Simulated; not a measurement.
Several starts with the same atoms were relaxed. Cl2H2O2Si2, drawn as Cl[Si]1(Cl)O[SiH2]O1. Multiplicity 1 throughout.

Start A:

```xyz
8

Cl    -1.9963     0.1225     2.3111
Si    -0.9604    -0.0232     0.5267
Cl    -2.0950    -0.3426    -1.1803
O      0.1605     1.2593     0.2257
Si     1.1619     0.0284    -0.4603
O      0.4300    -1.0378     0.6841
H      0.7079    -0.2399    -1.8221
H      2.5914     0.2334    -0.2848
```
Charge 0, spin multiplicity 1.

The numbers are results of PBE0/def2-TZVP, restricted, not measurements.

|  | start | first stationary point | final structure | point group | ΔE (kcal/mol) |
|---|---|---|---|---|---|
| A | unrefined distance-geometry conformer 1 | minimum | same bonds | C2v | 0.0 |
| B | flat 2D drawing taken as the geometry | saddle of order 2 (C2v; mode on H; against the end: Cl–Si 2.07 against 2.02 Å; sorted bond angles differing by up to 61°) | same bonds | C2v | 0.0 |
| C | unrefined distance-geometry conformer 3 | minimum | same bonds | C2v | 0.0 |
| D | force-field geometry of the drawing | minimum | same bonds | C2v | 0.0 |
| E | unrefined distance-geometry conformer 4 | minimum | same bonds | C2v | 0.0 |
| F | flat 2D drawing with 0.05 A of noise | minimum | same bonds | C2v | 0.0 |
| G | unrefined distance-geometry conformer 2 | minimum | same bonds | C2v | 0.0 |

A symmetric start tends to keep its symmetry and may stop on a saddle point; such points were followed down their imaginary modes. ΔE is the electronic energy of the final structure above the lowest one found. Bonds are judged by distance (1.2 times the sum of covalent radii, 1.32 for bridging hydrogen, 1.5 where pieces are held stiffly; atoms across a flat four-ring of two O, N, S or halogen bridges, and doubly bridged s-block atoms, are not joined). An optimiser finds the nearest stationary point, so a lower structure may exist. Ring puckers were sampled by these starts alone.
